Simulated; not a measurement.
A geometry optimisation was started from the structure below. Hg2H2, start arrangement: both ligands on one centre, atom Hg1.

```xyz
4

Hg     0.0000     0.0000    -0.2525
Hg     0.0000     0.0000     2.3875
H      1.4116     0.0000    -1.0675
H     -1.4116     0.0000    -1.0675
```
Charge 0, spin multiplicity 1.

Problem. Does this structure survive relaxation with PBE/def2-TZVP with def2 ECPs, restricted, and what comes out?

Solution. After 7 energy evaluations the energy has fallen by 31.6 kcal/mol and it ends as a complex of H2Hg + Hg (closest contact Hg1···Hg2 3.4 Å). Against the start: No longer counted as bonds: Hg1–Hg2 (2.64 → 3.45 Å). The end point (C2v): minimum.

Final geometry:
```xyz
4

Hg     0.0000     0.0000    -0.8530
Hg     0.0000     0.0000     2.5946
H      1.6594     0.0000    -0.8708
H     -1.6594     0.0000    -0.8708
```

Spin–orbit coupling is left out, which matters for heavy atoms. Bonds are judged by distance (1.2 times the sum of covalent radii, 1.32 for bridging hydrogen, 1.5 where pieces are held stiffly; atoms across a flat four-ring of two O, N, S or halogen bridges, and doubly bridged s-block atoms, are not joined).
